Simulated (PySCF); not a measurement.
HZn (SMILES [ZnH+]), charge +1, singlet, at a GFN2-xTB geometry (such geometries of metal compounds can be far from the true shape); PBE0/def2-TZVP, IEF-PCM(dimethylsulfoxide) run with PySCF.

The PySCF input:
```python
from pyscf import gto, scf, dft, solvent

mol = gto.Mole()
mol.atom = '''
    Zn   -0.000000   -0.000000   -0.048568
    H     0.000000    0.000000    1.457036
'''
mol.basis = 'def2-tzvp'
mol.charge = 1
mol.spin = 0
mol.verbose = 4
mol.build()

mf = dft.RKS(mol)
mf.xc = 'pbe0'
mf = mf.PCM()
mf.with_solvent.method = 'IEF-PCM'
mf.with_solvent.eps = 46.826
mf.with_solvent.lebedev_order = 41
mf.kernel()
```

Question: Predict the main parts of the log of this PySCF run.

Answer: 
```
PySCF version 2.14.0

[INPUT] verbose = 4
[INPUT] num. atoms = 2
[INPUT] num. electrons = 30
[INPUT] charge = 1
[INPUT] spin (= nelec alpha-beta = 2S) = 0
[INPUT] symmetry False subgroup None
[INPUT] Mole.unit = angstrom
[INPUT] Symbol           X                Y                Z      unit          X                Y                Z       unit  Magmom
[INPUT]  1 Zn     0.000000000000   0.000000000000  -0.048568000000 AA    0.000000000000   0.000000000000  -0.091780218418 Bohr   0.0
[INPUT]  2 H      0.000000000000   0.000000000000   1.457036000000 AA    0.000000000000   0.000000000000   2.753398993632 Bohr   0.0

nuclear repulsion = 10.5441512692581
number of shells = 20
number of NR pGTOs = 103
number of NR cGTOs = 54
basis = def2-tzvp
ecp = {}

******** <class 'pyscf.solvent._attach_solvent.PCMRKS'> ********
method = PCMRKS
initial guess = minao
damping factor = 0
level_shift factor = 0
DIIS = <class 'pyscf.scf.diis.CDIIS'>
diis_start_cycle = 1
diis_space = 8
diis_damp = 0
SCF conv_tol = 1e-09
SCF conv_tol_grad = None
SCF max_cycles = 50
direct_scf = True
direct_scf_tol = 1e-13
XC library pyscf.dft.libxc version 7.1.2
    S. Lehtola, C. Steigemann, M. J. T. Oliveira, and M. A. L. Marques,  SoftwareX 7, 1–5 (2018)
XC functionals = pbe0
    C. Adamo and V. Barone,  J. Chem. Phys. 110, 6158 (1999)
    M. Ernzerhof and G. E. Scuseria,  J. Chem. Phys. 110, 5029 (1999)
radial grids:
    Treutler-Ahlrichs [JCP 102, 346 (1995); DOI:10.1063/1.469408] (M4) radial grids

becke partition: Becke, JCP 88, 2547 (1988); DOI:10.1063/1.454033
pruning grids: <function nwchem_prune>
grids dens level: 3
symmetrized grids: False
atomic radii adjust function: <function treutler_atomic_radii_adjust>
small_rho_cutoff = 0
******** <class 'pyscf.solvent.pcm.PCM'> (In testing) ********

WARN: PCM is an experimental feature. It is still in testing.
Features and APIs may be changed in the future.

lebedev_order = 41 (590 grids per sphere)
eps = 46.826
frozen = False
Set gradient conv threshold to 3.16228e-05
Initial guess from minao.
tot grids = 30448
PCM E_diel = -0.00285577571034694
Solvent Energy = -0.00285577571034694
init E= -1779.28258876834
  HOMO = -0.302139380329874  LUMO = -0.0928071709421792  gap/eV = 5.69622
PCM E_diel = -0.187701086092465
Solvent Energy = -0.187701086092465
cycle= 1 E= -1779.50405051514  delta_E= -0.221  |g|= 0.861  |ddm|= 1.29
  HOMO = -0.376842892775987  LUMO = -0.10827284734061  gap/eV = 7.30816
PCM E_diel = -0.177933416915188
Solvent Energy = -0.177933416915188
cycle= 2 E= -1779.40090666215  delta_E= 0.103  |g|= 1.63  |ddm|= 0.629
  HOMO = -0.352578114726047  LUMO = -0.0857828776294509  gap/eV = 7.25987
PCM E_diel = -0.185199490399109
Solvent Energy = -0.185199490399109
cycle= 3 E= -1779.5687808146  delta_E= -0.168  |g|= 0.127  |ddm|= 0.329
  HOMO = -0.340449955131358  LUMO = -0.0752657767529765  gap/eV = 7.21603
PCM E_diel = -0.187348054284916
Solvent Energy = -0.187348054284916
cycle= 4 E= -1779.57013017449  delta_E= -0.00135  |g|= 0.00518  |ddm|= 0.0517
  HOMO = -0.340946276739426  LUMO = -0.0749212841632483  gap/eV = 7.23891
PCM E_diel = -0.187875558178669
Solvent Energy = -0.187875558178669
cycle= 5 E= -1779.57014435624  delta_E= -1.42e-05  |g|= 0.00141  |ddm|= 0.0097
  HOMO = -0.340817150695252  LUMO = -0.0748036622610222  gap/eV = 7.23860
PCM E_diel = -0.18800119237233
Solvent Energy = -0.18800119237233
cycle= 6 E= -1779.57014505799  delta_E= -7.02e-07  |g|= 0.000243  |ddm|= 0.00298
  HOMO = -0.340866920917547  LUMO = -0.0748257741635596  gap/eV = 7.23935
PCM E_diel = -0.188016796146053
Solvent Energy = -0.188016796146053
cycle= 7 E= -1779.570145068  delta_E= -1e-08  |g|= 4.73e-05  |ddm|= 0.000262
  HOMO = -0.340864053159793  LUMO = -0.074825178917993  gap/eV = 7.23929
PCM E_diel = -0.188019482268694
Solvent Energy = -0.188019482268694
cycle= 8 E= -1779.57014506841  delta_E= -4.1e-10  |g|= 4.73e-06  |ddm|= 8.27e-05
  HOMO = -0.340864558610323  LUMO = -0.0748254704780162  gap/eV = 7.23929
PCM E_diel = -0.188019540220053
Solvent Energy = -0.188019540220053
Extra cycle  E= -1779.57014506841  delta_E= 9.09e-13  |g|= 7.64e-06  |ddm|= 4.98e-06
converged SCF energy = -1779.57014506841
```
